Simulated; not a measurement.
Results of a calculation; reference values are marked as such.
Ds-, configuration [Rn] 5f14 6d9 7s2. Code: a radial shooting solver on a logarithmic mesh with Libxc functionals. Model: scalar-relativistic Kohn-Sham, LDA (Slater exchange, Perdew-Wang correlation), spin-polarised, spherical densities, finite nucleus; open shells are filled with parallel spins first (spin-orbit coupling, left out, can overturn this in heavy ions); Fermi nuclear charge, rms radius 6.05 fm (estimated from 0.836 A^(1/3) + 0.57 fm); hard spherical wall at 4 bohr.

Normalised radial functions P(r) = r R(r), r in bohr:

```
   r/bohr * 6d down (the largest magnitude, 0.803, reaches the edge; | marks zero)
 0.001665                             *
 0.002565                             *
 0.003951                             *
 0.006086                             *
 0.009375                             *
  0.01444                             |*
  0.02224                             | *
  0.03426                             |   *
   0.0532                             |     *
  0.08195                             |     *
   0.1262                            *|
   0.1944                    *        |
   0.2995                            *|
   0.4613                             |            *
   0.7106                             | *
    1.095        *                    |
    1.686  *                          |
    2.597            *                |
        4                             *
```

6d down: eigenvalue 10.285 eV, 3 radial nodes at r = 0.121, 0.310, 0.738 bohr, <r> = 1.82 bohr, 90 % of the charge inside 2.71 bohr.

The calculation behind this took 0.35 s (wall time) on one thread (processor not recorded).
